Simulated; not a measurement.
Compare A (`[GeH3][N]1C=C1`) with its isomer B (`[CH3][GeH2][C]#N`).

Gas-phase electronic energies from the program, PBE0-D4/def2-TZVP geometries. CCSD(T)/CBS is the MP2 limit (def2-TZVPP, def2-QZVPP) plus CCSD(T) − MP2 in def2-TZVPP, frozen cores. DFT in def2-TZVPP. For Ge outer-core shells are correlated without core-valence functions, which leaves a few kJ/mol of doubt a bond. Scalar relativity is left out up to krypton.

Which is lower in electronic energy at CCSD(T)/CBS, and by how much? (Estimate.)

The program gave: B, by 90.7 kcal/mol.

Give E(B) − E(A) in kcal/mol with LDA (SPW92), PBE0-D4, ωB97M-V, r2SCAN-D4, B2PLYP, BLYP-D4, PBE-D4. (Estimate.)

Computed: LDA (SPW92) -77.4, PBE0-D4 -86.1, ωB97M-V -90.2, r2SCAN-D4 -87.7, B2PLYP -92.8, BLYP-D4 -87.2, PBE-D4 -83.1. None reverses the order clearly.

Does the order hold for the free energy at 298.15 K (harmonic terms from PBE0-D4)? (Best estimate.)

The calculation gave: Yes: G(B) − G(A) = -87.9 kcal/mol.

Largest T1 diagnostic: 0.013.

Leaving LDA and LC-ωPBE aside and taking each functional with its dispersion term where it has one, the values, not all of them listed here, spread over 10.1 kcal/mol, from BHLYP-D4 to PBE-D4. LDA lies +6.1 kcal/mol from PBE without D4. From r2SCAN to r2SCAN0 (25 % exact exchange), in def2-TZVPP and without D4, E(B) − E(A) moves by −1.3 kcal/mol.

Wall-clock times of runs on species here (9 atoms): BLYP-D4/def2-TZVPP single point (2 runs), 2.3 to 2.6 s each; BHLYP-D4/def2-TZVPP single point (2 runs), 3.4 to 5 s each; wB97M-V/def2-TZVPP single point (2 runs), 14 to 18 s each; PBE0-D4/def2-TZVP vibrational analysis (2 runs), 2.4 to 4.5 min each. They ran on 2 threads of Arm Neoverse V2 (where recorded). Some hosts were shared, so the times are rough. The program was a development build.
